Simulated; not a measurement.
Values are calculated unless marked as measured or tabulated.
Species: Th9+. Configuration: [Xe] 4f14 5d9.75 6s2 6p1.25 (fractional occupations, a model configuration).

Code: a radial shooting solver on a logarithmic mesh with Libxc functionals. Model: scalar-relativistic Kohn-Sham, r2SCAN, spin-polarised, spherical densities, finite nucleus; open shells are filled with parallel spins first (spin-orbit coupling, left out, can overturn this in heavy ions); meta-GGA in the generalised Kohn-Sham scheme; Fermi nuclear charge, rms radius 5.7848 fm.

Energy parts (hartree):
part                       energy
total                 -26417.6645
kinetic                30764.5262
electron-nucleus      -66252.7001
Hartree                 9520.4457
exchange-correlation    -449.9364

Orbitals (lengths in bohr, moments of r in powers of bohr; <r^-3> diverges for s and p1/2):
[
 {"orbital": "1s up", "occ.": "1", "eigenvalue (hartree)": "-4048.061", "<r^-3>": "-", "<1/r>": "117.9"},
 {"orbital": "1s down", "occ.": "1", "eigenvalue (hartree)": "-4048.057", "<r^-3>": "-", "<1/r>": "117.9"},
 {"orbital": "2s up", "occ.": "1", "eigenvalue (hartree)": "-755.4566", "<r^-3>": "-", "<1/r>": "27.80"},
 {"orbital": "2s down", "occ.": "1", "eigenvalue (hartree)": "-755.4532", "<r^-3>": "-", "<1/r>": "27.80"},
 {"orbital": "2p up", "occ.": "3", "eigenvalue (hartree)": "-633.1910", "<r^-3>": "43300", "<1/r>": "23.49"},
 {"orbital": "2p down", "occ.": "3", "eigenvalue (hartree)": "-633.1865", "<r^-3>": "43300", "<1/r>": "23.49"},
 {"orbital": "3s up", "occ.": "1", "eigenvalue (hartree)": "-193.0411", "<r^-3>": "-", "<1/r>": "10.28"},
 {"orbital": "3s down", "occ.": "1", "eigenvalue (hartree)": "-193.0392", "<r^-3>": "-", "<1/r>": "10.28"},
 {"orbital": "3p up", "occ.": "3", "eigenvalue (hartree)": "-158.7706", "<r^-3>": "10440", "<1/r>": "9.054"},
 {"orbital": "3p down", "occ.": "3", "eigenvalue (hartree)": "-158.7681", "<r^-3>": "10440", "<1/r>": "9.054"},
 {"orbital": "3d up", "occ.": "5", "eigenvalue (hartree)": "-127.8733", "<r^-3>": "1179", "<1/r>": "8.412"},
 {"orbital": "3d down", "occ.": "5", "eigenvalue (hartree)": "-127.8696", "<r^-3>": "1179", "<1/r>": "8.412"},
 {"orbital": "4s up", "occ.": "1", "eigenvalue (hartree)": "-51.98926", "<r^-3>": "-", "<1/r>": "4.469"},
 {"orbital": "4s down", "occ.": "1", "eigenvalue (hartree)": "-51.98375", "<r^-3>": "-", "<1/r>": "4.469"},
 {"orbital": "4p up", "occ.": "3", "eigenvalue (hartree)": "-40.73709", "<r^-3>": "2709", "<1/r>": "3.959"},
 {"orbital": "4p down", "occ.": "3", "eigenvalue (hartree)": "-40.73202", "<r^-3>": "2709", "<1/r>": "3.959"},
 {"orbital": "4d up", "occ.": "5", "eigenvalue (hartree)": "-28.98151", "<r^-3>": "278.0", "<1/r>": "3.573"},
 {"orbital": "4d down", "occ.": "5", "eigenvalue (hartree)": "-28.97554", "<r^-3>": "278.0", "<1/r>": "3.574"},
 {"orbital": "4f up", "occ.": "7", "eigenvalue (hartree)": "-16.41814", "<r^-3>": "61.19", "<1/r>": "3.222"},
 {"orbital": "4f down", "occ.": "7", "eigenvalue (hartree)": "-16.41142", "<r^-3>": "61.21", "<1/r>": "3.223"},
 {"orbital": "5s up", "occ.": "1", "eigenvalue (hartree)": "-14.69005", "<r^-3>": "-", "<1/r>": "1.992"},
 {"orbital": "5s down", "occ.": "1", "eigenvalue (hartree)": "-14.66940", "<r^-3>": "-", "<1/r>": "1.992"},
 {"orbital": "5p up", "occ.": "3", "eigenvalue (hartree)": "-11.24377", "<r^-3>": "622.0", "<1/r>": "1.732"},
 {"orbital": "5p down", "occ.": "3", "eigenvalue (hartree)": "-11.22409", "<r^-3>": "621.6", "<1/r>": "1.732"},
 {"orbital": "5d up", "occ.": "5", "eigenvalue (hartree)": "-7.45604", "<r^-3>": "52.95", "<1/r>": "1.446"},
 {"orbital": "5d down", "occ.": "4.75", "eigenvalue (hartree)": "-7.43177", "<r^-3>": "53.15", "<1/r>": "1.449"},
 {"orbital": "5f up", "occ.": "0", "eigenvalue (hartree)": "-3.92829", "<r^-3>": "6.842", "<1/r>": "1.035"},
 {"orbital": "5f down", "occ.": "0", "eigenvalue (hartree)": "-3.87634", "<r^-3>": "7.042", "<1/r>": "1.048"},
 {"orbital": "6s up", "occ.": "1", "eigenvalue (hartree)": "-5.46647", "<r^-3>": "-", "<1/r>": "0.9300"},
 {"orbital": "6s down", "occ.": "1", "eigenvalue (hartree)": "-5.37652", "<r^-3>": "-", "<1/r>": "0.9422"},
 {"orbital": "6p up", "occ.": "1.25", "eigenvalue (hartree)": "-4.42879", "<r^-3>": "152.2", "<1/r>": "0.8088"},
 {"orbital": "6p down", "occ.": "0", "eigenvalue (hartree)": "-4.32037", "<r^-3>": "155.8", "<1/r>": "0.8150"},
 {"orbital": "7s up", "occ.": "0", "eigenvalue (hartree)": "-2.72821", "<r^-3>": "-", "<1/r>": "0.5337"},
 {"orbital": "7s down", "occ.": "0", "eigenvalue (hartree)": "-2.63374", "<r^-3>": "-", "<1/r>": "0.5456"}
]

The highest occupied level is 6p up at -120.51 eV. Spin moment in Bohr magnetons: 1.5.

Timing: the run behind this needed 0.37 s of wall time on one thread (processor not recorded).
